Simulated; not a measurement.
BC₅. Total charge 0; doublet. Geometry PBE-D4/def2-SVP, basis def2-TZVP.

```xyz
6

B    -1.169   -2.131   -0.444
C     1.233    0.730    0.069
C    -1.468    0.593    0.303
C    -1.028   -0.662   -0.071
C    -0.055    0.398    0.110
C     2.487    1.071    0.033
```

| run | HOMO (eV) | LUMO (eV) |
| --- | --- | --- |
| A | -7.94 | -5.44 |
| B | -6.96 | -6.35 |
| C | -7.20 | -5.94 |
| D | -6.87 | -6.06 |

Another isomer (doublet) lies 2.64 eV lower at PBE0-D4/def2-TZVP; other spin states weren't run for this one.

HOMO and LUMO are taken over both spins.

Problem. The runs used LDA (SPW92), PBE, PBE0, r2SCAN. Estimate which is which.

Solution. A PBE0 (25 % exact exchange); B LDA (SPW92) (0 % exact exchange); C r2SCAN (0 % exact exchange); D PBE (0 % exact exchange). Exact exchange lowers occupied and raises empty levels; among semilocal functionals meta-GGAs tend to open the gap a little, and such runs are hard to tell apart. The gap grows from 0.61 eV (LDA (SPW92)) to 2.50 eV (PBE0). At PBE0-D4/def2-TZVP, r2SCAN-D4/def2-TZVP the charge 0 doublet is spin-contaminated (final ⟨S²⟩ up to 1.04, 0.75 for a pure state).

Run times: 4 timed runs behind this (inputs of 6 atoms) took 0.9 to 7 s of wall time each, on 4 threads of Intel Xeon Platinum 8488C. Among them: PBE-D4/def2-TZVP single point, 3.3 s; r2SCAN-D4/def2-TZVP single point, 7 s. The times give a sense of scale, and aren't a controlled comparison. The hosts were shared with other jobs. The program was a development build.
